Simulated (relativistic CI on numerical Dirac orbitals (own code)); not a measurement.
# Ds75+: q coefficients and field-shift factors

Calculated at this level of theory: Dirac-Coulomb-Breit CI, separate exchange-only KLI orbitals for each configuration, derivatives by finite differences, unscaled Slater integrals, QED left out (own radial code, finite nucleus).

Configurations in the expansion (outside the closed core [Ar] 3d10): 4s²4p⁵, 4s²4p⁴4d, 4s4p⁶, 4s²4p³4d², 4s²4p⁴4f, 4s4p⁵4d, 4s²4p³4f², 4s4p⁵4f. Levels of other configurations are missing.

With x = (α/α₀)² − 1 an excitation energy changes as ω = ω₀ + qx; K = 2q/ω₀ is the relative enhancement. Terms are leading LS components, so labels can repeat. The field-shift factor is F = δν/δ⟨r²⟩ for the transition from the lowest level.

Lowest level 4s²4p⁵ ²P°3/2.

```
           Level  ω₀ (cm⁻¹)   q (cm⁻¹)  F (GHz/fm²)
  4s²4p⁴4d ²D3/2    2353082     205000          430
  4s²4p⁴4d ⁴D5/2    2405688     214500          430
  4s²4p⁴4d ⁴P1/2    2411532     214400          393
  4s²4p⁴4d ²F7/2    2418554     202700          421
  4s²4p⁴4d ²D3/2    2550708     215400          436
  4s²4p⁴4d ²F7/2    3587846  1.499e+06          732
  4s²4p⁴4d ⁴F9/2    3598314  1.497e+06          727
  4s²4p⁴4d ²P1/2    3678276  1.518e+06          605
  4s²4p⁴4d ²D5/2    3793763  1.506e+06          757
  4s²4p⁴4d ²P3/2    3883789  1.522e+06          738
  4s²4p⁴4d ²D5/2    3932525  1.527e+06          711
4s²4p³4d² ⁴F°3/2    4745434     445600          777
4s²4p³4d² ²F°5/2    4801222     453800          757
```

At this charge energies of transitions that change n are usually good to better than 1 %, and those within a shell (Δn = 0) to a few per cent.

**Question.** Which transition from the lowest level has the largest |K|?

**Answer.** 4s²4p⁴4d ²F7/2 at 3587846 cm⁻¹, K = 0.835.
